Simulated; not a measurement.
```yaml
crystal:
  periodic: [false, false, false]
  atoms:
    - {symbol: Cu, position_ang: [-0.859276, 1.211176, 0.218822]}
    - {symbol: Cu, position_ang: [1.080143, -0.111916, 1.037685]}
    - {symbol: Cu, position_ang: [0.553063, -0.046214, -1.395712]}
    - {symbol: Se, position_ang: [-0.773930, -1.053046, 0.139205]}
basis:
  gaussian: {orbitals: def2-mTZVP}
total_charge: 1
hamiltonian: {xc: {name: HF}}
correlation: {active_space: {window: {electrons: 2, orbitals: 1}}}
scf: {lower_state_search: off}
output: {forces: true}
```

```sh
$ dft run in.yaml --threads 4 --pin off --events-out ev --progress --plain --max-ram 4787MiB
```

Output, abridged:

```
Functional definition: HF
1427 factors; integrals over basis functions are off by at most 4.5e-4 eV
mean field evaluation 1: about -199067.6411 eV, gradient 1.7e2 eV
mean field evaluation 2: about -199067.9541 eV, gradient 1.7e2 eV
mean field evaluation 4: about -199091.9072 eV, gradient 5.9e0 eV
mean field evaluation 8: about -199092.2154 eV, gradient 1.3e0 eV
mean field evaluation 16: about -199092.2194 eV, gradient 5.0e-6 eV
mean field -199092.21936971 eV, -7316.5041122835 hartree, gradient 5.0e-6 eV, S^2 0.000000; 0 other end points of the search recorded, 0 dependent functions left out
reference -199092.21936971 eV, -7316.5041122835 hartree; 60, 60 occupied and 75, 75 virtual orbitals, 1427 factors
state -199092.21936970 eV, -7316.5041122834 hartree
Total energy: -199092.21936970 eV, -7316.5041122834 hartree
Atom 0 at    -0.859276     1.211176     0.218822 Å, force    -1.521623     1.843836     0.379370 eV/Å
Atom 1 at     1.080143    -0.111916     1.037685 Å, force     1.683443    -0.321518     1.718839 eV/Å
Atom 2 at     0.553063    -0.046214    -1.395712 Å, force     0.818327    -0.213682    -2.275180 eV/Å
Atom 3 at    -0.773930    -1.053046     0.139205 Å, force    -0.980147    -1.308636     0.176970 eV/Å
Dipole moment:     0.847540     1.153024    -0.152448 e Å
Checks for a lower state left out: stability, starts, cluster_reference, orbital_swaps, neighbouring_geometries, increment
```

Hardware: 4 threads of Arm Neoverse V2 on a shared host. Wall time 2.8 s, peak host memory 0.71 GiB.

The dipole of an ion depends on the origin.
